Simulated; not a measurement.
Values are calculated unless marked as measured or tabulated.
The protactinium ion Pa7+, configuration [Hg] 6p4. Code: a radial shooting solver on a logarithmic mesh with Libxc functionals. Model: scalar-relativistic Kohn-Sham, PBEsol, spin-polarised, spherical densities, finite nucleus; open shells are filled with parallel spins first (spin-orbit coupling, left out, can overturn this in heavy ions); Fermi nuclear charge, rms radius 5.6995 fm.

Normalised radial functions P(r) = r R(r), r in bohr:

```
   r/bohr * 5p down (the largest magnitude, 1.35, reaches the edge; | marks zero)
0.0008499                             *
0.0009815                             *
 0.001143                             *
  0.00132                             *
 0.001524                             *
  0.00176                             *
 0.002033                             *
 0.002347                             *
 0.002711                             *
 0.003131                             |*
 0.003616                             |*
 0.004209                             |*
 0.004861                             |*
 0.005614                             | *
 0.006484                             | *
 0.007488                             | *
 0.008648                             |  *
 0.009988                             |  *
  0.01153                             |   *
  0.01332                             |    *
  0.01551                             |     *
  0.01791                             |     *
  0.02068                             |      *
  0.02389                             |       *
  0.02759                             |       *
  0.03186                             |       *
  0.03679                             |      *
  0.04249                             |     *
  0.04907                             |   *
  0.05713                             |*
  0.06598                           * |
   0.0762                       *     |
    0.088                    *        |
   0.1016                  *          |
   0.1174                  *          |
   0.1356                    *        |
   0.1565                         *   |
   0.1808                             | *
   0.2105                             |        *
   0.2431                             |             *
   0.2807                             |               *
   0.3242                             |            *
   0.3744                             |     *
   0.4324                         *   |
   0.4994               *             |
   0.5767       *                     |
    0.666  *                          |
   0.7754  *                          |
   0.8955      *                      |
    1.034            *                |
    1.194                  *          |
    1.379                       *     |
    1.593                          *  |
     1.84                            *|
    2.125                             *
    2.454                             *
    2.856                             *
    3.299                             *
     3.81                             *
      4.4                             *
    5.081                             *
```

5p down: eigenvalue -282.77 eV, 3 radial nodes at r = 0.0605, 0.173, 0.412 bohr, <r> = 0.764 bohr, 90 % of the charge inside 1.09 bohr.

Cost: the run behind this needed 0.29 s on one thread (processor not recorded).
